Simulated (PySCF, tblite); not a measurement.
Isomers of C3H15N2PSi2, one GFN2-xTB conformer each. Single-point energies are computed at PBE0/pcSseg-1 (PySCF, gas phase, no added dispersion term), electronic only.

| SMILES | GFN2-xTB relative energy (kcal/mol) |
| --- | --- |
| CN[Si@@](N)(P)CC[SiH3] | 39.7 |
| CN(C)[C@@H]([SiH3])[Si@@H](N)P | 50.1 |
| CN(C)[C@@H]([SiH3])[Si@H](N)P | 50.3 |
| CC(C)N[SiH2]N[SiH2]P | 0.0 |

Conformers: `[CH3:1][NH:2][Si@@:3]([NH2:4])([PH2:5])[CH2:6][CH2:7][SiH3:8]` with C1–N2–Si3–N4 64°, N2–Si3–N4–H 65° and -75°, N2–Si3–P5–H -150° and -57°, N2–Si3–C6–C7 -160°, Si3–C6–C7–Si8 178°; `[CH3:1][N:2]([CH3:3])[C@@H:4]([SiH3:5])[Si@@H:6]([NH2:7])[PH2:8]` with C1–N2–C4–Si5 73°, N2–C4–Si6–N7 28°, C4–Si6–N7–H 116° and -22°, C4–Si6–P8–H 75° and 167°; `[CH3:1][N:2]([CH3:3])[C@@H:4]([SiH3:5])[Si@H:6]([NH2:7])[PH2:8]` with C1–N2–C4–Si5 158°, N2–C4–Si6–N7 -73°, C4–Si6–N7–H -164° and -29°, C4–Si6–P8–H -72° and -165°; `[CH3:1][CH:2]([CH3:3])[NH:4][SiH2:5][NH:6][SiH2:7][PH2:8]` with C1–C2–N4–Si5 148°, C2–N4–Si5–N6 -54°, N4–Si5–N6–Si7 158°, Si5–N6–Si7–P8 172°, N6–Si7–P8–H 83° and 176°.

Task: What does PBE0/pcSseg-1 give for the same structures?

Result: 
| SMILES | PBE0/pcSseg-1 E (Eh) | PBE0/pcSseg-1 (kcal/mol) | GFN2-xTB (kcal/mol) | point group |
| --- | --- | --- | --- | --- |
| CC(C)N[SiH2]N[SiH2]P | -1152.54283 | 0.0 | 0.0 | C1 |
| CN[Si@@](N)(P)CC[SiH3] | -1152.52650 | 10.3 | 39.7 | C1 |
| CN(C)[C@@H]([SiH3])[Si@@H](N)P | -1152.47251 | 44.1 | 50.1 | C1 |
| CN(C)[C@@H]([SiH3])[Si@H](N)P | -1152.47090 | 45.1 | 50.3 | C1 |

Both levels put the same isomer lowest; measured from each level's own lowest isomer, the values differ by up to 29.4 kcal/mol (CN[Si@@](N)(P)CC[SiH3]: 39.7 against 10.3). As drawn, the highest has an Si–C bond, which the lowest lacks. Neighbours under 2.5 kcal/mol apart (CN(C)[C@@H]([SiH3])[Si@@H](N)P and CN(C)[C@@H]([SiH3])[Si@H](N)P) can change places with a better method, another conformer or zero-point energy. CN(C)[C@@H]([SiH3])[Si@@H](N)P and CN(C)[C@@H]([SiH3])[Si@H](N)P are stereoisomers, 1.0 kcal/mol apart in the conformers taken.

Task: Which frontier levels, dipoles and rotational constants go with these structures?

Result: 
| SMILES | HOMO (eV, PBE0/pcSseg-1) | LUMO (eV) | dipole (D) | A, B, C (MHz) |
| --- | --- | --- | --- | --- |
| CC(C)N[SiH2]N[SiH2]P | -6.88 | 0.16 | 1.66 | 1916, 469.3, 418.8 |
| CN[Si@@](N)(P)CC[SiH3] | -6.47 | 0.64 | 2.62 | 1430, 603.5, 505.6 |
| CN(C)[C@@H]([SiH3])[Si@@H](N)P | -6.06 | 0.23 | 1.63 | 1509, 774.0, 607.7 |
| CN(C)[C@@H]([SiH3])[Si@H](N)P | -5.85 | 0.43 | 1.15 | 1430, 778.5, 691.4 |

Task: What happens when harmonic zero-point energies from GFN2-xTB frequencies are added?

Result: 
```json
{"SMILES": "CC(C)N[SiH2]N[SiH2]P", "ZPE (kcal/mol)": "110.2", "electronic (kcal/mol)": "0.0", "with ZPE (kcal/mol)": "0.0"}
{"SMILES": "CN[Si@@](N)(P)CC[SiH3]", "ZPE (kcal/mol)": "110.4", "electronic (kcal/mol)": "10.3", "with ZPE (kcal/mol)": "10.5"}
{"SMILES": "CN(C)[C@@H]([SiH3])[Si@@H](N)P", "ZPE (kcal/mol)": "108.9", "electronic (kcal/mol)": "44.1", "with ZPE (kcal/mol)": "42.8"}
{"SMILES": "CN(C)[C@@H]([SiH3])[Si@H](N)P", "ZPE (kcal/mol)": "108.9", "electronic (kcal/mol)": "45.1", "with ZPE (kcal/mol)": "43.9"}
```

The zero-point energies span 1.5 kcal/mol. The order is unchanged.

Wall-clock times with 23 atoms in the input: PBE0/pcSseg-1 NMR shielding in PySCF (4 runs), 93 s to 3 min each. They ran on one thread of Arm Neoverse N1 or Intel Xeon at 2.5 GHz. The hosts were shared, so the times are rough.
